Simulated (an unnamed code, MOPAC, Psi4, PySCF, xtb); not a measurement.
Noncovalent pair: AsH3 (SMILES [AsH3]) (first 4 atoms) with H4OSi (SMILES O[SiH3]); geometry from B3LYP-D3(BJ)/def2-TZVP, rigid monomers moved along the line of their centres of mass till As1···H7 is 3.62 Å.
(charge 0, multiplicity 1):
```xyz
10

As    -0.371    -0.127    -0.245
H     -1.827    -0.187    -0.675
H      0.150    -0.509    -1.620
H     -0.257     1.365    -0.515
O      1.016    -1.429     3.921
Si     0.893    -0.171     4.977
H      0.757    -1.261     3.005
H      1.778     0.961     4.599
H      1.298    -0.694     6.298
H     -0.495     0.353     5.054
```

| level | interaction energy (kcal/mol) | minus MP2/CBS(def2-SVPD, def2-TZVPPD) + ΔCCSD(T)/def2-SVPD | cost |
|---|---|---|---|
| PM6 | -0.43 | 1.00 | - |
| GFN2-xTB | -1.37 | 0.06 | - |
| HF/def2-TZVPPD | -1.10 | 0.33 | - |
| PBE-D3(BJ)/def2-TZVPPD | -1.71 | -0.29 | ×1 |
| r2SCAN/def2-TZVPPD | -1.23 | 0.19 | ×2 |
| B3LYP/3-21G (no counterpoise) | -1.88 | -0.46 | - |
| B3LYP/6-31G* (no counterpoise) | -1.33 | 0.09 | - |
| B3LYP/LANL2DZ (no counterpoise) | -1.76 | -0.34 | - |
| PBE0-D3(BJ)/def2-TZVPPD | -1.70 | -0.28 | ×1 |
| M06-2X/6-31G* (no counterpoise) | -1.57 | -0.14 | - |
| wB97M-V/def2-TZVPPD | -1.43 | -0.01 | ×4 |
| CCSD/def2-SVPD | -1.36 | 0.07 | - |
| MP2/CBS(def2-SVPD, def2-TZVPPD) + ΔCCSD(T)/def2-SVPD | -1.42 | 0.00 | ×5 |
| SAPT0/aug-cc-pVDZ | -1.59 | -0.17 | - |

 The comparison column counts from a level with limits of its own.

The rows run from -1.88 (B3LYP/3-21G (no counterpoise)) to -0.43 kcal/mol (PM6).

Interaction energies are E(AB) − E(A) − E(B) at the monomers' geometry in the complex; basis-set methods are counterpoise corrected. Rows marked so take none.

Frozen-core correlation. Filled d and f shells under p-block atoms count as core. CBS(a, b) extrapolates the correlation energy as X⁻³ and adds the Hartree–Fock energy of set b. Rows in 3-21G, 6-31G*, LANL2DZ carry no dispersion term and start afresh at each structure (6-31G* with six Cartesian d functions); the Pople sets are all-electron and without relativity. LANL2DZ brings its own core potentials from Na on. The state reached by PM6 isn't checked.

Programs: unnamed code; MOPAC for PM6 (differences of heats of formation); Psi4 for SAPT; PySCF for 3-21G rows, 6-31G* rows, LANL2DZ rows, the dispersion terms; xtb for the GFN methods. Each number belongs to the level named beside it.

Costs are rough ratios of core time to PBE/def2-TZVPPD (about 9 s over the structures, on one shared machine); a dash marks a level with no comparable run of its own.
